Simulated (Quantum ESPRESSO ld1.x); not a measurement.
Results of a calculation; reference values are marked as such.
Species: the protactinium ion Pa21+. Configuration: [Xe] 4f14 5d2. Code: ld1.x of Quantum ESPRESSO 7.5. Model: scalar-relativistic Kohn-Sham, LDA (Slater exchange, VWN5 correlation), spin-polarised, spherical densities, point nucleus; open shells are filled with parallel spins first.

Radial electron density D(r) = 4 pi r^2 rho(r):

r (bohr)  D(r) (e/bohr)  spin D(r)
0.001277          28.77  -0.000190
0.001475          34.39  -0.000225
0.00169           40.48  -0.000263
0.001952          47.80  -0.000308
0.002236          55.55  -0.000354
0.002583          64.58  -0.000406
0.002959          73.78  -0.000458
0.003417          84.02  -0.000513
0.003947          94.45  -0.000566
0.004522          104.1  -0.000611
0.005222          113.5  -0.000652
0.005983          121.0  -0.000681
0.006909          127.0  -0.000697
0.007916          130.3  -0.000695
0.009142          130.9  -0.000664
0.01047           128.9  -0.000583
0.0121            124.7  -0.000381
0.01386           120.0  0.0000526
0.016             116.0    0.00107
0.01834           115.4    0.00310
0.02118           119.7    0.00745
0.02446           129.9     0.0160
0.02802           143.9     0.0306
0.03236           160.3     0.0574
0.03707           172.7     0.0983
0.04282           178.0      0.164
0.04905           173.4      0.250
0.05665           160.5      0.364
0.0649            147.0      0.481
0.07496           139.7      0.584
0.08588           144.2      0.622
0.09918           157.9      0.560
0.1145            169.5      0.381
0.1312            167.3      0.158
0.1515            147.8   -0.00558
0.1736            122.6     0.0493
0.2005            104.9      0.393
0.2297            104.8      0.863
0.2653            115.4       1.20
0.304             120.1       1.09
0.351             108.3      0.548
0.4022            84.74     0.0478
0.4645            58.85      0.138
0.5321            42.06       1.05
0.6146            32.36       2.49
0.7097            25.49       3.53
0.8131            18.22       3.56
0.9391            10.36       2.65
1.076             4.763       1.52
1.243             1.563      0.619
1.424            0.4027      0.193
1.644           0.06712     0.0386
1.884          0.008505    0.00570
2.175         0.0006109   0.000468

D(r) has 4 maxima, at r = 0.00878, 0.0428, 0.120, 0.299 bohr, and minima at 0.0176, 0.0762, 0.214 bohr, inside which lie 1.85, 10.86, 30.18 electrons.

Time and hardware: the run behind this took 0.93 s on one thread (processor not recorded).
